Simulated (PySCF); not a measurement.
Computed IR spectrum (relative IR intensity) of a molecule C₂H₄BNO₂. The structure is a stationary point at PBE0-D3(BJ)/def2-SVP. The values are those of a single conformer. The numbers are results of PBE0-D3(BJ)/def2-SVP run with PySCF, not measurements. Harmonic, unscaled wavenumbers; measured fundamentals usually lie a few per cent lower.

Lines under 2 % of the strongest are left out, and lines within 2 cm⁻¹ are merged.

ν (cm⁻¹): 598 (w), 892 (vw), 960 (w), 1209 (w), 1315 (w), 1390 (m), 1456 (w), 1641 (w), 2513 (vs), 3924 (w) (against the strongest line: vs over 80 %, s over 45 %, m over 15 %, w over 4 %, vw less)

Problem. Identify the compound among the candidates.
(A) NB1OC=CO1
(B) OB1COC=N1
(C) CB(O)N=C=O
(D) OCB1N=CO1

Solution. C, CB(O)N=C=O
